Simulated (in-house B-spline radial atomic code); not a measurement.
## Relativistic contraction of the 7s shell in neutral atoms

Computed with an all-electron radial atomic-structure program (B-spline basis): non-relativistic Hartree-Fock (point nucleus) and Dirac-Hartree-Fock (finite nucleus), averages of the listed configurations; Dirac values are occupation-weighted means over j unless j is named.

| ion | configuration | <r>(7s) NR (bohr) | <r>(7s) Dirac (bohr) | contraction (%) |
| --- | --- | --- | --- | --- |
| Fr | [Rn] 7s1 | 6.63 | 5.922 | 10.7 |
| Ra | [Rn] 7s2 | 5.574 | 5.033 | 9.7 |
| Ac | [Rn] 6d1 7s2 | 5.234 | 4.602 | 12.1 |
| Th | [Rn] 6d2 7s2 | 4.984 | 4.307 | 13.6 |
| Pa | [Rn] 5f2 6d1 7s2 | 5.105 | 4.416 | 13.5 |
| U | [Rn] 5f3 6d1 7s2 | 5.05 | 4.342 | 14.0 |
| Np | [Rn] 5f4 6d1 7s2 | 4.999 | 4.272 | 14.5 |
| Pu | [Rn] 5f6 7s2 | 5.177 | 4.461 | 13.8 |
| Am | [Rn] 5f7 7s2 | 5.131 | 4.403 | 14.2 |
| Cm | [Rn] 5f7 6d1 7s2 | 4.862 | 4.082 | 16.1 |
| Bk | [Rn] 5f9 7s2 | 5.046 | 4.291 | 15.0 |
| Cf | [Rn] 5f10 7s2 | 5.007 | 4.237 | 15.4 |
| Es | [Rn] 5f11 7s2 | 4.969 | 4.184 | 15.8 |
| Fm | [Rn] 5f12 7s2 | 4.933 | 4.132 | 16.2 |
| Md | [Rn] 5f13 7s2 | 4.898 | ? | ? |
| No | [Rn] 5f14 7s2 | 4.864 | 4.03 | 17.2 |
| Lr | [Rn] 5f14 7s2 7p1 | 4.195 | 3.49 | 16.8 |
| Rf | [Rn] 5f14 6d2 7s2 | 4.412 | 3.455 | 21.7 |
| Db | [Rn] 5f14 6d3 7s2 | 4.261 | 3.278 | 23.1 |
| Sg | [Rn] 5f14 6d4 7s2 | 4.135 | 3.129 | 24.3 |
| Bh | [Rn] 5f14 6d5 7s2 | 4.027 | ? | ? |
| Hs | [Rn] 5f14 6d6 7s2 | 3.933 | 2.881 | 26.8 |
| Mt | [Rn] 5f14 6d7 7s2 | 3.849 | 2.774 | 27.9 |
| Cn | [Rn] 5f14 6d10 7s2 | 3.644 | ? | ? |
| Fl | [Rn] 5f14 6d10 7s2 7p2 | 3.011 | 2.202 | 26.9 |
| Mc | [Rn] 5f14 6d10 7s2 7p3 | 2.819 | 2.092 | 25.8 |
| Lv | [Rn] 5f14 6d10 7s2 7p4 | 2.663 | 1.997 | 25.0 |
| Ts | [Rn] 5f14 6d10 7s2 7p5 | 2.533 | 1.913 | 24.5 |
| Og | [Rn] 5f14 6d10 7s2 7p6 | 2.421 | 1.837 | 24.1 |

What does relativity do to 7s in Md?

It contracts to 4.081 bohr, by 16.7 %.

What does relativity do to 7s in Bh?

It contracts to 2.998 bohr, by 25.6 %.

What does relativity do to 7s in Cn?

It contracts to 2.499 bohr, by 31.4 %.

Where among these is the contraction largest?

At Cn.

Cost: 58 timed runs behind this took 0.1 to 3.8 s of wall time each (median 1.1 s), on one thread (processor not recorded).
